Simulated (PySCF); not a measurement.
FK, charge +1, doublet, at the geometry of the source list (a state made from the parent by changing its charge; the spin is typed, not shown lowest); BLYP/def2-SVP, TDA (PySCF).

Starting point, a job that works:

Here is a job for PySCF.
```python
from pyscf import gto, scf, dft, tdscf

mol = gto.M(
    atom='''
K    -0.522700   -0.468500   -0.735200
F     0.522700    0.468500    0.735200
''',
    basis='def2-svp',
    charge=1,
    spin=1,
    verbose=3,
)

mf = dft.UKS(mol)
mf.xc = 'blyp'
mf.kernel()
td = mf.TDA()
td.nstates = 5
td.kernel()
td.analyze()
```

It converges to -699.27531 Eh.

Edit:
```diff
 td = mf.TDA()
-td.nstates = 5
+td.nstate = 5
 td.kernel()
```

Problem. Predict the outcome of the edited job.

Solution. td.nstate is no attribute, so the default of three states ran. The run ends without an error and gives excitation energies of 0.71, 0.71, 9.70 eV, where the correct input gives 0.71, 0.71, 9.70, 9.70, 10.38 eV.

Edit:
```diff
 mf.kernel()
-td = mf.TDA()
+td = mf.TDDFT_TDA()
 td.nstates = 5
```

Problem. What does the program do after this edit?

Solution. The class name is misspelt. The run stops with an error: `AttributeError: 'UKS' object has no attribute 'TDDFT_TDA'`.

Edit:
```diff
 ''',
-    basis='def2-svp',
+    basis='sto-3g',
     charge=1,
```

Problem. Predict the outcome of the edited job.

Solution. A minimal basis was used for excited states. The run ends without an error and gives excitation energies of 0.31, 0.31, 6.41, 6.41, 7.16 eV, where the correct input gives 0.71, 0.71, 9.70, 9.70, 10.38 eV.
